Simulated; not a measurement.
The gradient vanishes at this geometry of [HI2Si]+.

```xyz
4

I     -1.6742    -1.1664    -0.1053
Si    -0.0039     0.5499     0.5958
I      1.7131    -1.1047    -0.1400
H     -0.0350     1.7212    -0.3504
```
Charge +1, spin multiplicity 3.

### Question
Minimum or saddle, according to PBE/def2-TZVP with def2 ECPs, unrestricted as run?

### Answer
Minimum. Modes (cm⁻¹): 84, 291, 342, 534, 544, 2085. At this level the state lies 40.0 kcal/mol above the end found at multiplicity 1. At this point <S²> = 2.00. Spin–orbit coupling is left out, which matters for heavy atoms.
